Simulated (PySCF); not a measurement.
This PySCF input asks for the NMR shieldings of SMILES C=CCC1=[CH][Ga]([F])[O]C1, C$_{6}$H$_{8}$FGaO; the geometry comes from GFN2-xTB.

```python
import basis_set_exchange as bse
import numpy as np
from pyscf import gto, dft
from pyscf.prop import nmr

atoms = """
C    -2.925626    0.508254    0.471115
C    -1.898818    0.266383   -0.320982
C    -0.847172   -0.764582   -0.047208
C     0.518838   -0.170210    0.149689
C     0.774254    1.101040    0.407098
Ga    2.781899    1.156699    0.591950
F     4.194021    2.148949    0.896568
O     2.934532   -0.628518    0.276219
C     1.674674   -1.168961    0.054032
H    -3.664570    1.255025    0.236411
H    -3.074701   -0.036137    1.389485
H    -1.766415    0.825154   -1.238150
H    -0.801316   -1.472438   -0.880395
H    -1.105757   -1.329404    0.852681
H     0.066934    1.903933    0.508165
H     1.486780   -1.966700    0.785860
H     1.645445   -1.616457   -0.949170
"""
names = dict.fromkeys(["C", "Ga", "F", "O", "H"], "pcSseg-1")
basis = {el: gto.basis.parse(bse.get_basis(n, elements=[el], fmt="nwchem")) for el, n in names.items()}
mol = gto.M(atom=atoms, basis=basis, charge=0, verbose=0)
mf = dft.RKS(mol, xc="PBE0")
mf.grids.level = 2
mf.grids.alignment = dft.numint.BLKSIZE   # the property module wants whole blocks of grid points
mf.conv_tol = 1e-9
mf.kernel()

calc = nmr.RKS(mf)   # GIAO
C = mf.mo_coeff
Co = C[:, mf.mo_occ > 0]
resp = mf.gen_response(singlet=True, hermi=2)
def vind(x):   # induced exchange potential for any number of trial vectors
    d = np.einsum("pi,xij,qj->xpq", C, 2 * x.reshape(-1, C.shape[1], Co.shape[1]), Co, optimize=True)
    return np.einsum("xpq,pi,qj->xij", resp(d - d.transpose(0, 2, 1)), C, Co, optimize=True).ravel()
mo1, _ = nmr.rhf.solve_mo1(calc, with_cphf=vind)
sigma = calc.kernel(mo1)
for i, s in enumerate(sigma):   # ppm
    print("%2d %-2s %9.2f" % (i, mol.atom_pure_symbol(i), np.trace(s) / 3))
```

Question: Give the expected output.

Answer: 
```
 0 C      61.56
 1 C      43.58
 2 C     143.51
 3 C       6.67
 4 C      70.83
 5 Ga   1500.05
 6 F     339.58
 7 O     226.39
 8 C     113.04
 9 H      26.15
10 H      26.17
11 H      25.45
12 H      28.73
13 H      28.77
14 H      25.41
15 H      27.09
16 H      27.22
```

These numbers come from an equivalent density-fitted implementation of the same equations, which agrees with the script to about 0.01 ppm for H and up to a few tenths of a ppm for heavy atoms, so last digits may differ.

Relativistic effects, spin–orbit coupling among them, are left out; they matter for Ga and for the light atoms bonded to it.

Size and cost of the density-fitted run: 217 basis functions, 2.6 min wall time on 1 thread of an Intel Xeon, shared host; peak memory 1.1 GiB.
